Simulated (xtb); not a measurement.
By single points with B3LYP-D3(BJ)/def2-SVP this is an excited spin state. Its broken-symmetry solution at this geometry lies 0.65 eV above the relaxed state of multiplicity 3.

Species: Fe phthalocyanine, multiplicity 1 (charge 0, multiplicity 1).

The numbers are results of GFN2-xTB in xtb, not measurements.

```
xtb start.xyz --ohess tight --gfn 2 --chrg 0 --uhf 0 --iterations 400

# start.xyz
57

Fe    -0.000100     0.000400    -0.007100
N      1.924200    -0.002800    -0.001300
N      2.356400     2.356000     0.000100
C      2.731200     1.101500     0.000400
C      2.733800    -1.105100    -0.000500
C      4.123000     0.701400     0.001600
C      4.123800    -0.703100     0.001200
C      5.308900     1.417000     0.003300
C      5.310000    -1.418100     0.002800
C      6.491000     0.696600     0.004900
C      6.491600    -0.697300     0.004700
H      5.299800     2.495300     0.003900
H      5.300400    -2.496400     0.002200
H      7.434900     1.221500     0.006600
H      7.435800    -1.222000     0.005700
N     -0.002600     1.924400    -0.001000
N     -2.360000     2.360400     0.000600
C     -1.104900     2.734300    -0.000200
C      1.102000     2.731700    -0.000700
C     -0.702400     4.124300    -0.000300
C      0.702100     4.122500    -0.000900
C     -1.415600     5.311600    -0.000400
C      1.419500     5.307600    -0.001500
C     -0.693100     6.492400    -0.000400
C      0.700900     6.490700    -0.000700
H     -2.494100     5.303000     0.000100
H      2.497700     5.296800    -0.001800
H     -1.217100     7.437100    -0.000100
H      1.227600     7.433600    -0.000800
N     -1.924700     0.002600    -0.002000
N     -2.356300    -2.355800    -0.004400
C     -2.732400    -1.101500    -0.003400
C     -2.733700     1.105600    -0.000100
C     -4.123300    -0.701400    -0.002900
C     -4.124200     0.703300    -0.000200
C     -5.308700    -1.417600    -0.004000
C     -5.311000     1.417400     0.002200
C     -6.491300    -0.698100    -0.001700
C     -6.492600     0.695900     0.001000
H     -5.298600    -2.495800    -0.007200
H     -5.302200     2.495500     0.004600
H     -7.434200    -1.224800    -0.002400
H     -7.436900     1.219900     0.004100
N      0.003100    -1.923600    -0.002900
N      2.359800    -2.360200    -0.001700
C      1.105200    -2.733700    -0.001700
C     -1.101700    -2.730400    -0.002800
C      0.701900    -4.123800    -0.001200
C     -0.702300    -4.121700    -0.001900
C      1.416300    -5.310700     0.000300
C     -1.419000    -5.307000    -0.000700
C      0.694100    -6.491800     0.001600
C     -0.699900    -6.489500     0.001200
H      2.494600    -5.302200     0.000300
H     -2.497400    -5.296100    -0.001000
H      1.217400    -7.437100     0.003300
H     -1.226300    -7.432700     0.002900
```

Output:

```
[...]
    50   6 C       54   1 H                                       1.0782752
    51   6 C       55   1 H                                       1.0782025
    52   6 C       56   1 H                                       1.0801942
    53   6 C       57   1 H                                       1.0802250

 * 3 distinct bonds (by element types)

   Z      Z             #   av. dist./Å        max./Å        min./Å
   1 H    6 C          16     1.0792239     1.0802257     1.0782011
   6 C    6 C          32     1.4038867     1.4489121     1.3839415
   6 C    7 N          16     1.3389716     1.3715534     1.3071824

           -------------------------------------------------
          |               Frequency Printout                |
           -------------------------------------------------
 projected vibrational frequencies (cm⁻¹)
eigval :       -0.00    -0.00    -0.00    -0.00     0.00     0.00
eigval :       11.93    37.59    43.81    54.49    58.28    99.99
eigval :      105.77   112.13   112.66   114.07   116.88   130.66
eigval :      154.77   157.82   200.79   202.58   216.16   236.24
eigval :      238.26   240.82   245.49   273.54   279.16   281.43
eigval :      288.48   291.72   306.16   342.24   348.35   378.29
eigval :      389.47   389.61   400.61   409.12   459.67   462.78
eigval :      468.12   482.96   486.48   507.23   531.17   542.55
eigval :      543.51   555.03   560.26   579.92   581.64   594.76
eigval :      595.64   609.65   614.57   632.90   651.84   661.42
eigval :      675.89   678.20   684.11   699.21   702.66   714.59
eigval :      716.55   716.79   719.05   719.27   723.65   780.90
eigval :      780.92   781.06   781.21   805.19   812.78   815.66
eigval :      830.68   835.90   872.73   879.20   879.97   880.31
eigval :      880.71   892.11   910.52   910.81   911.00   911.30
eigval :      911.31   925.70   925.88   925.95   925.99  1045.70
eigval :     1054.62  1054.73  1054.81  1056.81  1062.71  1075.94
eigval :     1097.64  1122.89  1133.48  1137.53  1138.88  1142.04
eigval :     1148.80  1150.70  1156.65  1179.54  1181.61  1183.88
eigval :     1186.56  1195.39  1199.83  1199.89  1203.29  1257.63
eigval :     1260.45  1260.98  1264.84  1286.62  1300.79  1303.60
eigval :     1319.14  1345.80  1346.52  1349.88  1363.35  1398.12
eigval :     1401.71  1406.20  1411.90  1448.88  1458.16  1462.03
eigval :     1464.64  1480.45  1485.22  1496.97  1500.66  1513.74
eigval :     1528.60  1535.21  1537.16  1589.96  1591.41  1591.49
eigval :     1593.26  1594.13  1594.92  1596.22  1598.43  3077.57
eigval :     3077.60  3077.62  3077.64  3087.59  3087.61  3087.63
eigval :     3088.00  3106.07  3106.21  3106.47  3106.80  3107.07
eigval :     3107.10  3107.63  3107.98
 reduced masses (amu)
   1: 12.82   2: 15.27   3: 13.05   4: 13.15   5: 15.42   6: 13.78   7: 11.10   8: 19.07
   9: 11.19  10: 11.29  11: 11.23  12:  9.93  13: 10.75  14: 10.79  15: 10.74  16: 13.16
  17: 13.11  18: 11.27  19: 33.05  20: 11.78  21: 11.28  22: 11.78  23: 12.87  24: 11.44
  25: 11.49  26: 47.79  27: 11.67  28: 13.03  29: 14.46  30: 12.96  31: 16.22  32: 12.54
  33: 11.97  34: 19.01  35: 42.51  36: 10.92  37:  9.73  38:  9.67  39: 10.15  40: 10.03
  41: 11.07  42: 10.98  43: 11.16  44: 12.17  45: 10.69  46: 14.70  47: 11.76  48: 11.86
  49: 11.83  50: 11.80  51: 12.16  52: 12.01  53: 10.63  54: 11.03  55: 11.06  56: 12.21
  57: 12.53  58: 11.85  59: 11.31  60: 11.46  61: 12.69  62: 11.49  63: 11.45  64: 11.60
  65: 13.22  66: 11.92  67: 11.89  68: 11.92  69: 11.84  70: 12.60  71: 12.57  72:  4.40
  73:  4.30  74:  4.26  75:  4.22  76: 11.45  77: 11.64  78: 11.58  79: 11.59  80: 12.58
  81: 12.62  82:  3.41  83:  3.40  84:  3.40  85:  3.39  86: 12.79  87:  4.10  88:  4.10
  89:  4.10  90:  6.85  91:  9.54  92:  3.29  93:  3.29  94:  3.28  95:  3.28  96: 12.29
  97:  5.86  98:  5.62  99:  5.54 100:  5.58 101: 11.35 102: 10.90 103:  8.57 104:  8.92
 105:  7.73 106: 11.54 107:  8.53 108:  7.92 109:  8.60 110:  7.58 111:  6.87 112:  4.58
 113:  4.42 114:  5.89 115:  3.50 116:  7.14 117:  7.10 118:  7.50 119:  7.27 120:  5.57
 121:  5.69 122:  5.83 123:  6.37 124: 11.08 125: 11.82 126: 11.98 127: 11.96 128: 11.91
 129: 11.95 130: 11.83 131: 11.67 132:  9.10 133:  8.95 134:  9.11 135:  9.25 136: 10.80
 137: 10.47 138: 10.07 139:  9.95 140: 11.66 141: 11.30 142: 12.88 143: 12.20 144: 12.44
 145: 12.14 146: 12.56 147: 12.80 148: 11.67 149: 11.68 150: 11.73 151: 11.68 152: 11.75
 153: 11.74 154: 11.72 155: 11.79 156:  1.77 157:  1.77 158:  1.77 159:  1.77 160:  1.84
 161:  1.84 162:  1.85 163:  1.84 164:  1.86 165:  1.86 166:  1.85 167:  1.86 168:  1.87
 169:  1.87 170:  1.87 171:  1.87
 IR intensities (km·mol⁻¹)
   1:  0.01   2:  0.20   3:  0.10   4:  0.08   5:  0.10   6:  0.09   7:  0.00   8:  0.49
   9:  0.05  10:  0.00  11:  0.00  12:  0.00  13:  0.00  14:  0.00  15:  0.00  16:  0.17
  17:  0.08  18:  0.00  19:  6.16  20:  0.00  21:  0.00  22:  0.02  23:  0.00  24:  0.00
  25:  0.00  26:  5.20  27:  0.00  28:  0.00  29:  5.12  30:  0.00  31:  5.69  32:  5.93
  33:  0.00  34:  1.78  35:  1.23  36:  0.00  37:  0.00  38:  0.00  39:  0.00  40:  1.34
  41:  0.00  42:  0.00  43:  0.00  44:  7.32  45:  0.07  46:  4.46  47:  0.00  48:  2.31
  49:  0.77  50:  0.00  51:  0.00  52:  0.00  53:  0.00  54:  0.00  55:  0.00  56:  0.36
  57:  0.59  58:  2.97  59:  0.00  60:  0.00  61:  0.00  62:  0.00  63:  0.00  64:150.90
  65:  0.00  66: 17.55  67:  0.00  68:  0.00  69:  0.00  70: 41.86  71: 39.24  72: 38.62
  73:  0.93  74:  0.00  75:  0.00  76:  0.00  77:  0.59  78:  0.02  79:  0.00  80:  0.00
  81:  0.17  82:  0.00  83:  0.00  84:  0.00  85:  0.00  86:  0.70  87:  0.00  88:  0.00
  89:  0.00  90:  0.43  91:  0.22  92:  0.00  93:  0.00  94:  0.00  95:  0.00  96:  0.00
  97:  5.32  98:  0.00  99:  4.14 100:  0.00 101:  0.83 102:  0.22 103:  0.00 104: 62.36
 105:  0.00 106:  0.00 107: 44.36 108:  0.00 109:128.28 110: 99.19 111:  0.00 112: 19.13
 113: 30.35 114:  0.00 115:  0.00 116:  0.00 117: 14.08 118:  0.00 119:  0.18 120:  4.10
 121:  0.00 122:  6.64 123:  0.00 124:  0.00 125: 33.28 126:  1.76 127:  0.00 128:120.29
 129:153.01 130:  0.00 131:  0.00 132: 25.91 133: 46.10 134:  0.00 135:  0.00 136:  0.00
 137:  4.99 138:  1.42 139:  0.00 140:  0.01 141:  0.00 142:  0.00 143:  1.24 144:236.97
 145:  0.00 146:209.73 147:  0.00 148: 11.62 149: 13.71 150:  0.01 151:  0.00 152:  0.00
 153:  1.29 154:  0.00 155:  6.14 156:  0.05 157:  5.89 158:  8.38 159:  0.07 160:  1.11
 161:102.16 162:107.39 163:  0.01 164:  0.02 165:  6.37 166: 53.62 167:  0.01 168: 10.54
 169:  0.04 170: 19.86 171:  0.00
 Raman intensities (Ä⁴*amu⁻¹)
   1:  0.00   2:  0.00   3:  0.00   4:  0.00   5:  0.00   6:  0.00   7:  0.00   8:  0.00
   9:  0.00  10:  0.00  11:  0.00  12:  0.00  13:  0.00  14:  0.00  15:  0.00  16:  0.00
  17:  0.00  18:  0.00  19:  0.00  20:  0.00  21:  0.00  22:  0.00  23:  0.00  24:  0.00
  25:  0.00  26:  0.00  27:  0.00  28:  0.00  29:  0.00  30:  0.00  31:  0.00  32:  0.00
  33:  0.00  34:  0.00  35:  0.00  36:  0.00  37:  0.00  38:  0.00  39:  0.00  40:  0.00
  41:  0.00  42:  0.00  43:  0.00  44:  0.00  45:  0.00  46:  0.00  47:  0.00  48:  0.00
  49:  0.00  50:  0.00  51:  0.00  52:  0.00  53:  0.00  54:  0.00  55:  0.00  56:  0.00
  57:  0.00  58:  0.00  59:  0.00  60:  0.00  61:  0.00  62:  0.00  63:  0.00  64:  0.00
  65:  0.00  66:  0.00  67:  0.00  68:  0.00  69:  0.00  70:  0.00  71:  0.00  72:  0.00
  73:  0.00  74:  0.00  75:  0.00  76:  0.00  77:  0.00  78:  0.00  79:  0.00  80:  0.00
  81:  0.00  82:  0.00  83:  0.00  84:  0.00  85:  0.00  86:  0.00  87:  0.00  88:  0.00
  89:  0.00  90:  0.00  91:  0.00  92:  0.00  93:  0.00  94:  0.00  95:  0.00  96:  0.00
  97:  0.00  98:  0.00  99:  0.00 100:  0.00 101:  0.00 102:  0.00 103:  0.00 104:  0.00
 105:  0.00 106:  0.00 107:  0.00 108:  0.00 109:  0.00 110:  0.00 111:  0.00 112:  0.00
 113:  0.00 114:  0.00 115:  0.00 116:  0.00 117:  0.00 118:  0.00 119:  0.00 120:  0.00
 121:  0.00 122:  0.00 123:  0.00 124:  0.00 125:  0.00 126:  0.00 127:  0.00 128:  0.00
 129:  0.00 130:  0.00 131:  0.00 132:  0.00 133:  0.00 134:  0.00 135:  0.00 136:  0.00
 137:  0.00 138:  0.00 139:  0.00 140:  0.00 141:  0.00 142:  0.00 143:  0.00 144:  0.00
 145:  0.00 146:  0.00 147:  0.00 148:  0.00 149:  0.00 150:  0.00 151:  0.00 152:  0.00
Molecule has the following symmetry elements: (i) 3*(C2) 3*(sigma)
It seems to be the D2h point group
 153:  0.00 154:  0.00 155:  0.00 156:  0.00 157:  0.00 158:  0.00 159:  0.00 160:  0.00
 161:  0.00 162:  0.00 163:  0.00 164:  0.00 165:  0.00 166:  0.00 167:  0.00 168:  0.00
 169:  0.00 170:  0.00 171:  0.00
 output can be read by thermo (or use thermo option).
 writing <g98.out> molden fake output.
 recommended (thermochemical) frequency scaling factor: 1.0
           -------------------------------------------------
          |             Thermodynamic Functions             |
           -------------------------------------------------

d2h symmetry found (for desy threshold:  0.10E+00) used in thermo

          ...................................................
          :                      SETUP                      :
          :.................................................:
          :  # frequencies                         165      :
          :  # imaginary freq.                       0      :
          :  linear?                             false      :
          :  only rotor calc.                    false      :
          :  symmetry                              d2h      :
          :  rotational number                       4      :
          :  scaling factor                  1.0000000      :
          :  rotor cutoff                   50.0000000 cm⁻¹ :
          :  imag. cutoff                  -20.0000000 cm⁻¹ :
          :.................................................:

    mode    ω/cm⁻¹     T·S(HO)/kcal·mol⁻¹    T·S(FR)/kcal·mol⁻¹   T·S(vib)
   ------------------------------------------------------------------------
       1     11.93    -2.28381 (  0.32%)    -1.48092 ( 99.68%)    -1.48352
       2     37.59    -1.60477 ( 24.20%)    -1.14108 ( 75.80%)    -1.25331
       3     43.81    -1.51427 ( 37.08%)    -1.09569 ( 62.92%)    -1.25091
       4     54.49    -1.38567 ( 58.51%)    -1.03109 ( 41.49%)    -1.23854
       5     58.28    -1.34606 ( 64.86%)    -1.01116 ( 35.14%)    -1.22836
       6     99.99    -1.02997 ( 94.12%)    -0.85124 (  5.88%)    -1.01945
       7    105.77    -0.99735 ( 95.24%)    -0.83459 (  4.76%)    -0.98961
       8    112.13    -0.96352 ( 96.20%)    -0.81729 (  3.80%)    -0.95796
       9    112.66    -0.96081 ( 96.27%)    -0.81589 (  3.73%)    -0.95539
      10    114.07    -0.95360 ( 96.44%)    -0.81220 (  3.56%)    -0.94857
      11    116.88    -0.93956 ( 96.76%)    -0.80500 (  3.24%)    -0.93520
      12    130.66    -0.87545 ( 97.90%)    -0.77198 (  2.10%)    -0.87327
      13    154.77    -0.77899 ( 98.92%)    -0.72182 (  1.08%)    -0.77838
      14    157.82    -0.76794 ( 99.00%)    -0.71603 (  1.00%)    -0.76743
      15    200.79    -0.63382 ( 99.62%)    -0.64470 (  0.38%)    -0.63386
      16    202.58    -0.62896 ( 99.63%)    -0.64207 (  0.37%)    -0.62901
      17    216.16    -0.59363 ( 99.71%)    -0.62285 (  0.29%)    -0.59371
      18    236.24    -0.54592 ( 99.80%)    -0.59653 (  0.20%)    -0.54602
      19    238.26    -0.54139 ( 99.81%)    -0.59401 (  0.19%)    -0.54149
      20    240.82    -0.53573 ( 99.81%)    -0.59085 (  0.19%)    -0.53583
      21    245.49    -0.52555 ( 99.83%)    -0.58515 (  0.17%)    -0.52565
      22    273.54    -0.46920 ( 99.89%)    -0.55310 (  0.11%)    -0.46929
      23    279.16    -0.45879 ( 99.90%)    -0.54708 (  0.10%)    -0.45888
      24    281.43    -0.45467 ( 99.90%)    -0.54468 (  0.10%)    -0.45476
      25    288.48    -0.44211 ( 99.91%)    -0.53735 (  0.09%)    -0.44219
      26    291.72    -0.43648 ( 99.91%)    -0.53404 (  0.09%)    -0.43656
   ------------------------------------------------------------------------

   temp. (K)  partition function   enthalpy   heat capacity  entropy
                                   cal/mol     cal/K/mol   cal/K/mol   J/K/mol
 298.15  VIB  0.593E+11            16563.350    111.810     99.081
         ROT  0.111E+08              888.752      2.981     35.220
         INT  0.659E+18            17452.102    114.791    134.301
         TR   0.131E+29             1481.254      4.968     44.877
         TOT                       18933.3563   119.7590   179.1778   749.6798

       T/K    H(0)-H(T)+PV         H(T)/Eh          T*S/Eh         G(T)/Eh
   ------------------------------------------------------------------------
    298.15    0.301722E-01    0.430056E+00    0.851331E-01    0.344923E+00
   ------------------------------------------------------------------------

         :::::::::::::::::::::::::::::::::::::::::::::::::::::
         ::                  THERMODYNAMIC                  ::
         :::::::::::::::::::::::::::::::::::::::::::::::::::::
         :: total free energy        -103.050382198884 Eh   ::
         ::.................................................::
         :: total energy             -103.395305181843 Eh   ::
         :: zero point energy           0.399883905390 Eh   ::
         :: G(RRHO) w/o ZPVE           -0.054960922430 Eh   ::
         :: G(RRHO) contrib.            0.344922982960 Eh   ::
         :::::::::::::::::::::::::::::::::::::::::::::::::::::

optimized geometry written to: xtbopt.xyz

           -------------------------------------------------
          | TOTAL ENERGY             -103.395305181843 Eh   |
          | TOTAL ENTHALPY           -102.965249052721 Eh   |
          | TOTAL FREE ENERGY        -103.050382198884 Eh   |
          | GRADIENT NORM               0.000082134572 Eh/α |
          | HOMO-LUMO GAP               0.254413120352 eV   |
           -------------------------------------------------

------------------------------------------------------------------------
```

Cost: very roughly 28 core-seconds.
